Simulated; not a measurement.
The numbers below are computed, except where a source is named.
All-electron atom: the gold ion Au2+ in [Kr] 4d10 4f14 5s2 5p5 5d10 (not the ground configuration).

Level of theory: scalar-relativistic Kohn-Sham, r2SCAN, spin-unpolarised, spherical densities, finite nucleus; meta-GGA in the generalised Kohn-Sham scheme; Fermi nuclear charge, rms radius 5.4371 fm (a radial shooting solver on a logarithmic mesh with Libxc functionals).

Energy parts (eV):
part                       energy
total                  -517196.52
kinetic                 578394.17
electron-nucleus      -1284887.45
Hartree                 199147.62
exchange-correlation     -9850.86

Orbitals (lengths in bohr, moments of r in powers of bohr; <r^-3> diverges for s and p1/2):
| orbital | occ. | eigenvalue (eV) | <1/r> | <r^4> | <r^-3> |
|---|---|---|---|---|---|
| 1s | 2 | -80869.01 | 95.71 | 4.253e-07 | - |
| 2s | 2 | -14317.46 | 22.46 | 0.00006230 | - |
| 2p | 6 | -12380.47 | 19.97 | 0.00005059 | 25490 |
| 3s | 2 | -3409.109 | 8.338 | 0.002246 | - |
| 3p | 6 | -2844.748 | 7.601 | 0.002472 | 5846 |
| 3d | 10 | -2240.093 | 7.144 | 0.001906 | 723.6 |
| 4s | 2 | -765.6665 | 3.563 | 0.05035 | - |
| 4p | 6 | -579.8014 | 3.221 | 0.06719 | 1402 |
| 4d | 10 | -355.3034 | 2.886 | 0.09320 | 152.2 |
| 4f | 14 | -106.5111 | 2.464 | 0.1848 | 29.38 |
| 5s | 2 | -134.0867 | 1.458 | 1.351 | - |
| 5p | 5 | -84.5828 | 1.243 | 2.482 | 237.2 |
| 5d | 10 | -28.5776 | 0.8914 | 10.95 | 15.19 |

The highest occupied level is 5d at -28.578 eV. Summed over all electrons, <r^2> = 42.36 bohr^2, which gives a Langevin (diamagnetic) susceptibility term of -33.6 x 10^-6 cm^3/mol.

Run time: the run behind this took 0.1 s on one thread (processor not recorded).
